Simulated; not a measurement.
Consider the formal hydrolysis of a B–C bond: `CB(C)CO` + H₂O → `CB(C)O` + CH₃OH.

Computed with an electronic-structure code on PBE0-D4/def2-TZVP structures; ΔE is electronic, products minus reactants. CCSD(T)/CBS adds triple-zeta CCSD(T) − MP2 to the extrapolated MP2 energy (def2 sets, frozen cores). This one scheme is used for every species. Functionals use def2-TZVPP. B3LYP here is the variant with VWN-RPA as its local correlation; programs differ in this. One conformer a species, not always the lowest.

Task: Is it downhill or uphill in electronic energy at CCSD(T)/CBS, and by how much? (Estimate.)

Result: The calculation gave: Downhill: ΔE = -136.1 kJ/mol.

Task: What do these levels give: PBE0-D4, B3LYP-D4, r2SCAN, SCS-MP2/def2-TZVPP, SCS-MP2/def2-QZVPP, HF/CBS(def2)? (Estimate.)

Result: the program gave: PBE0-D4 -135.2, B3LYP-D4 -141.7, r2SCAN -140.2, SCS-MP2/def2-TZVPP -144.6, SCS-MP2/def2-QZVPP -142.0, HF/CBS(def2) -156.0 kJ/mol.

Largest T1 diagnostic among the species: 0.011.

In def2-TZVPP, CCSD(T) changes the Hartree–Fock value by +15.5 kJ/mol (the triples alone add +1.3 kJ/mol) and MP2 changes it by +15.9 kJ/mol. The D4 term adds +6.4 kJ/mol with B3LYP and +3.7 kJ/mol with PBE0; it sums over pairs of atoms, weighted by their polarisabilities, and B3LYP, whose exchange is more repulsive, gets the larger term.

Wall-clock times of runs on species here (3 to 14 atoms): PBE0-D4/def2-TZVPP single point (4 runs), 0.2 to 4.8 s each on 2 to 4 threads; CCSD(T)/def2-QZVPP single point (2 runs), 1.4 to 87 s each on 2 threads. The processor was Arm Neoverse N1 (where recorded). Some hosts were shared, so the times are rough. The program was a development build.
